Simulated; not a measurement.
C7H5FeN2O2²⁺, that is [FeCp(CO)2(N2)]+ with one electron fewer. The state is a doublet with charge 2. Geometry PBE-D4/def2-SVP.

Cartesian coordinates in Å:
```
Fe 0.190 -0.526 0.123
C 0.314 1.519 0.851
C -1.048 1.071 0.932
C -1.478 0.704 -0.386
C -0.373 0.919 -1.292
C 0.734 1.432 -0.519
H 0.937 1.854 1.697
H -1.654 1.003 1.851
H -2.483 0.346 -0.662
H -0.385 0.759 -2.382
H 1.719 1.728 -0.913
C 1.705 -1.146 -0.787
O 2.631 -1.527 -1.325
C -0.753 -1.938 -0.665
O -1.323 -2.807 -1.128
N 0.534 -1.438 1.819
N 0.734 -1.954 2.788
```

Single mean-field runs in def2-TZVP are fitted with def2-universal-jkfit.

(1) Estimate the α-spin orbital energies around the gap (eV) with PBE-D4/def2-TZVP, PBE0-D4/def2-TZVP.

## Answers

(1) 
```tsv
orbital	PBE-D4/def2-TZVP	PBE0-D4/def2-TZVP
HOMO−5	-19.44	-20.86
HOMO−4	-17.98	-19.96
HOMO−3	-17.75	-19.36
HOMO−2	-17.05	-19.15
HOMO−1	-16.96	-18.47
HOMO	-16.94	-18.18
LUMO	-13.76	-12.72
LUMO+1	-13.34	-12.27
LUMO+2	-11.69	-10.77
LUMO+3	-11.62	-10.64
LUMO+4	-11.58	-10.52
LUMO+5	-11.23	-10.01
β HOMO	-16.43	-18.15
β LUMO	-15.58	-13.65
```

Wall-clock times with 17 atoms in the input: PBE-D4/def2-TZVP single point, 3.2 s; PBE0-D4/def2-TZVP single point, 3.9 s. They ran on one NVIDIA H100 GPU, with 2 threads of AMD EPYC 7R13. Each time covers all that its run computed. The hosts and some GPUs were shared with other jobs. The program was a development build.
